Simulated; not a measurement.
C3MgO−: where a starting geometry ends

The starting geometry of this gas-phase doublet was optimised with GFN2-xTB.

```
atom    x (Å)    y (Å)    z (Å)
   C  -0.2123  -0.4192   0.4003
   C  -0.3260   0.5247  -0.6032
   C  -0.1244   1.6156  -1.1941
  Mg   0.9791   1.2231   1.2953
   O  -0.5866  -1.6097   0.4920
```

Task: Where would you expect an optimisation with r2SCAN-D4/def2-SVPD to take it?

Result: A new bond forms, giving a structure given below by its coordinates. Contacts that close: C3–Mg4 (2.75 → 2.29 Å).

The energy falls by 0.21 eV over 8 steps:

```csv
step,E − E(last) (eV)
1,0.213
2,0.136
3,0.075
4,0.036
5,0.002
6,0.002
7,0.000
8,0.000
```

Final geometry (Å):

```xyz
5

C    -0.1913   -0.5113    0.4352
C    -0.3168    0.4902   -0.6120
C    -0.0239    1.6750   -0.9925
Mg    0.8979    1.3302    1.0761
O    -0.6362   -1.6495    0.4834
```

Frequencies at the end are all real (lowest 203 cm⁻¹). Open shells are spin-unrestricted. Run with an electronic-structure code, 100 s on 2 threads of Intel(R) Xeon(R) Processor @ 2.50GHz (Skylake/Cascade Lake), on a shared host.
